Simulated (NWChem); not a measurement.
```json
[
 {"": "A", "SMILES": "[SiH]1(OC(=C)O1)F", "formula": "C2H3FO2Si", "geometry optimised at": "PBE-D3(BJ)/def2-SVP"},
 {"": "B", "SMILES": "[NH2][W](=[O])([OH])=[S]", "formula": "WNH3SO2", "geometry optimised at": "PBE0/def2-SVP"},
 {"": "C", "SMILES": "[F][Pb][I]", "formula": "PbIF, singlet", "geometry optimised at": "PBE0/def2-SVP"},
 {"": "D", "SMILES": "F[Si](F)(Cl)Cl", "formula": "SiCl2F2", "geometry optimised at": "PBE0/def2-SVP"}
]
```

### Question
Rank by dipole moment, lowest first, as NWChem gives it at TPSS/def2-SVP; def2 core potentials past Kr. Flexible species stand in one conformer each, which need not be the lowest.

### Answer
D (0.56 D), A (1.51 D), B (3.79 D), C (4.11 D)
